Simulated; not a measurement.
Question: No, configuration [Rn] 5f14 7s2 (the NIST ground configuration). All-electron calculation, scalar-relativistic Kohn-Sham, LDA (Slater exchange, VWN5 correlation), spin-unpolarised, spherical densities, finite nucleus; Fermi nuclear charge, rms radius 5.9 fm (estimated from 0.836 A^(1/3) + 0.57 fm); hard spherical wall at 8 bohr. Program: a radial shooting solver on a logarithmic mesh with Libxc functionals. Some entries of the table are withheld. Estimate them.

orbital,occ.,eigenvalue (hartree),<1/r> (bohr^-1),<r> (bohr)
1s,2,-5506.159,149.7,0.01162
2s,2,-1072.798,35.36,0.04873
2p,6,-854.4600,27.62,0.04692
3s,2,-279.3415,12.88,0.1262
3p,6,(1),10.74,0.1329
3d,10,-176.6679,9.831,0.1216
4s,2,-75.09294,5.649,0.2704
4p,6,-55.83140,4.811,0.2961
4d,10,-39.28537,(2),0.3058
4f,14,-22.75498,3.996,0.2946
5s,2,-17.33845,2.633,0.5452
5p,6,-11.09816,2.221,0.6209
5d,10,-5.37186,1.867,0.7159
6s,2,-2.33531,1.105,(3)
6p,6,-0.93664,0.8261,(4)
5f,14,-0.20509,1.279,1.061
7s,2,-0.14481,(5),3.540
6d,0,0.00681,(6),3.276
7p,0,0.01477,0.2668,4.459
6f,0,0.25413,0.2185,5.110

Answer: 
(1) 3p eigenvalue (hartree): -220.1150
(2) 4d <1/r> (bohr^-1): 4.335
(3) 6s <r> (bohr): 1.206
(4) 6p <r> (bohr): 1.567
(5) 7s <1/r> (bohr^-1): 0.3465
(6) 6d <1/r> (bohr^-1): 0.3878

Timing: the calculation behind this needed 0.25 s (wall time) on one thread (processor not recorded).
